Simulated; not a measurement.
The numbers below are computed, except where a source is named.
Ho, 67 electrons, occupied as [Xe] 4f11 7s2 (not the ground configuration).

Code: a radial shooting solver on a logarithmic mesh with Libxc functionals. Model: Dirac Kohn-Sham, LDA (Slater exchange, Perdew-Wang correlation), spin-unpolarised, spherical densities, finite nucleus; open shells fill j = l - 1/2 first; Fermi nuclear charge, rms radius 5.2022 fm.

Energy parts (hartree):
part                       energy
total                 -12618.8594
kinetic                13878.1424
electron-nucleus      -31158.4587
Hartree                 4924.9303
exchange-correlation    -263.4734

Orbitals (lengths in bohr, moments of r in powers of bohr; r(max) is where P^2 peaks; r(90%) holds 90 % of the orbital's charge):
orbital  occ.  eigenvalue (hartree)   r(max)  r(90%)  small-component weight
1s1/2       2             -2035.166  0.01312  0.0376                6.26e-02
2s1/2       2             -340.4788  0.07485   0.136                1.39e-02
2p1/2       2             -324.2360  0.05625   0.120                1.40e-02
2p3/2       4             -292.7812  0.06238   0.130                1.29e-02
3s1/2       2             -76.20190   0.2117   0.337                4.47e-03
3p1/2       2             -69.06863   0.1991   0.330                4.42e-03
3p3/2       4             -62.50132   0.2119   0.348                4.10e-03
3d3/2       4             -50.20890   0.1674   0.320                3.99e-03
3d5/2       6             -48.77251   0.1710   0.326                3.90e-03
4s1/2       2             -15.22046   0.4843   0.747                1.44e-03
4p1/2       2             -12.38756   0.4868   0.770                1.36e-03
4p3/2       4             -10.90804   0.5144   0.816                1.24e-03
4d3/2       4              -6.23185   0.5180   0.889                1.06e-03
4d5/2       6              -5.96350   0.5270   0.906                1.03e-03
4f5/2       6              -0.38398   0.5204    1.47                6.05e-04
4f7/2       5              -0.34795   0.5259    1.51                5.89e-04
5s1/2       2              -2.10114    1.135    1.85                2.93e-04
5p1/2       2              -1.33505    1.240    2.12                2.29e-04
5p3/2       4              -1.14789    1.327    2.28                1.98e-04
7s1/2       2              -0.07195    7.843    11.7                9.16e-06

The highest occupied level is 7s1/2 at -1.958 eV. The density falls to 0.001 e/bohr^3 at r = 3.49 bohr. Summed over all electrons, <r^2> = 191.6 bohr^2, which gives a Langevin (diamagnetic) susceptibility term of -152 x 10^-6 cm^3/mol.

Timing: the calculation behind this took 0.24 s of wall time on one thread of Arm Neoverse N1. The host was shared, so the time is rough.
